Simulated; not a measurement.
Results of a calculation; reference values are marked as such.
Problem. Ac10+, configuration [Xe] 4f14 5d10 6s1. Code: a radial shooting solver on a logarithmic mesh with Libxc functionals. Model: Dirac Kohn-Sham, exchange-only PBE, spin-unpolarised, spherical densities, finite nucleus; Fermi nuclear charge, rms radius 5.6697 fm. Some entries of the table are withheld. Estimate them.

| orbital | occ. | eigenvalue (hartree) | <r> (bohr) | <r^2> (bohr^2) |
|---|---|---|---|---|
| 1s1/2 | 2 | -3928.218 | 0.01434 | 0.0002874 |
| 2s1/2 | 2 | (1) | 0.05946 | 0.004257 |
| 2p1/2 | 2 | -702.3959 | 0.04832 | 0.002950 |
| 2p3/2 | 4 | -582.9660 | 0.05814 | 0.004120 |
| 3s1/2 | 2 | -185.2124 | 0.1546 | 0.02752 |
| 3p1/2 | 2 | -173.2605 | 0.1455 | 0.02479 |
| 3p3/2 | 4 | -145.9895 | 0.1632 | 0.03097 |
| 3d3/2 | 4 | (2) | 0.1410 | 0.02334 |
| 3d5/2 | 6 | (3) | 0.1463 | 0.02499 |
| 4s1/2 | 2 | -49.58549 | 0.3375 | 0.1288 |
| 4p1/2 | 2 | -44.23280 | 0.3364 | 0.1289 |
| 4p3/2 | 4 | -37.24141 | 0.3722 | 0.1574 |
| 4d3/2 | 4 | -28.59030 | 0.3707 | 0.1585 |
| 4d5/2 | 6 | -27.29298 | 0.3816 | 0.1677 |
| 4f5/2 | 6 | -15.95583 | 0.3754 | 0.1659 |
| 4f7/2 | 8 | -15.62856 | 0.3810 | 0.1707 |
| 5s1/2 | 2 | -14.29363 | 0.7121 | 0.5667 |
| 5p1/2 | 2 | -12.26518 | 0.7435 | (4) |
| 5p3/2 | 4 | -10.67135 | 0.8201 | (5) |
| 5d3/2 | 4 | (6) | 0.9205 | 0.9580 |
| 5d5/2 | 6 | (7) | 0.9459 | 1.011 |
| 6s1/2 | 1 | -5.68291 | 1.448 | 2.324 |
| 6p1/2 | 0 | -4.99897 | (8) | 2.677 |
| 6p3/2 | 0 | -4.60447 | (9) | 3.130 |
| 7s1/2 | 0 | -3.11935 | 2.493 | (10) |

Solution. 
(1) 2s1/2 eigenvalue (hartree): -728.4284
(2) 3d3/2 eigenvalue (hartree): -126.6151
(3) 3d5/2 eigenvalue (hartree): -120.9869
(4) 5p1/2 <r^2> (bohr^2): 0.6202
(5) 5p3/2 <r^2> (bohr^2): 0.7536
(6) 5d3/2 eigenvalue (hartree): -7.67058
(7) 5d5/2 eigenvalue (hartree): -7.43040
(8) 6p1/2 <r> (bohr): 1.554
(9) 6p3/2 <r> (bohr): 1.681
(10) 7s1/2 <r^2> (bohr^2): 6.888

Cost: the run behind this needed 0.16 s (wall time) on one thread (processor not recorded).
